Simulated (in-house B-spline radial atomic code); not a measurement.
How numerical settings move a run on neutral meitnerium, [Rn] 5f14 6d7 7s2. Computed with an all-electron radial atomic-structure program (B-spline basis): Dirac-Kohn-Sham PBE0, spherical fractional occupations, Fermi nucleus of rms radius 6.01962 fm.

Command:
```bash
python run_scf.py task.json out
```
Settings of the sound reference run:
```
Z                109
electrons        109
configuration    [Rn] 5f14 6d7 7s2
hamiltonian      dirac
method           pbe0
spin_polarised   False
nucleus          fermi
rms_radius       6.01962
mass_number      277
atomic_mass      277.1535
speed_of_light   137.036
knot_spacing     0.22
spline_order     8
gauss_points     12
box_radius       50
max_iterations   70
damping          0.5
damped_steps     3
diis_vectors     10
tolerance        1e-08
start            Thomas-Fermi
```

Run time, properties included: 3.7 s on 1 thread of Arm Neoverse N1 (shared host).

It converges in 10 iterations to -43945.756736 hartree, with 6d5/2 at -5.70983 eV. The other runs change the listed settings, some to values that make no sense; their results aren't properties of the atom or ion. Radii are in bohr (the nuclear one in fm), a minus after a letter asks for a j subshell, and «unchanged» means within 1e-8 hartree. The run stops when the residual is below 10 × tolerance × max(1, Z/10), or a noise floor if that is larger, and the energy moves by less than 1e-8 × √|E| hartree; so very loose and very tight tolerances often act alike.

| changed settings | outcome |
| --- | --- |
| first_knot = 0.000917, max_iterations = 3, tolerance = 0.001 | not converged after 3 iterations, last residual 1.1e-01, last energy -1.09e+01 hartree from the reference |
| spline_order = 7, max_iterations = 5, diis_vectors = 1 | not converged after 5 iterations, last residual 1.7e-02, last energy +9.25e-03 hartree from the reference |
| electrons = 112, configuration = [Rn] 5f14 6d7 7s2 8s3, max_iterations = 60 | stopped with error: shell 8s holds at most 2 electrons |
| spline_order = 3, gauss_points = 4, box_radius = 25, max_iterations = 50 | converged in 10 iterations, energy +2.03e+00 hartree from the reference, 6d5/2 level -2.2e-02 eV |
| tolerance = 1e-06 | converged in 9 iterations, energy +1.30e-08 hartree from the reference, 6d5/2 level +1.4e-03 eV |
| damped_steps = 0 | converged in 9 iterations, energy unchanged, 6d5/2 level +5.1e-05 eV |
| gauss_points = 6, max_iterations = 75, diis_vectors = 1 | not converged after 75 iterations, last residual 4.4e+00, last energy +3.21e+02 hartree from the reference |
| start = bare nucleus | converged in 14 iterations, energy unchanged, 6d5/2 level +6.4e-05 eV |
| damped_steps = 1 | converged in 10 iterations, energy unchanged, 6d5/2 level +2.5e-05 eV |

(1) What happens with damped_steps = 8?

(2) What happens with tolerance = 1e-13?

(3) What happens with knot_spacing = 0.75, gauss_points = 6, max_iterations = 100, damped_steps = 0, start = bare nucleus?

(4) What happens with damped_steps = 30?

Results:

(1) Converged in 13 iterations, energy unchanged, 6d5/2 level +2.5e-05 eV.

(2) Converged in 11 iterations, energy unchanged, 6d5/2 level +4.0e-05 eV.

(3) Stopped with error: index 4 is out of bounds for axis 0 with size 4.

(4) Converged in 18 iterations, energy unchanged, 6d5/2 level +3.3e-05 eV.
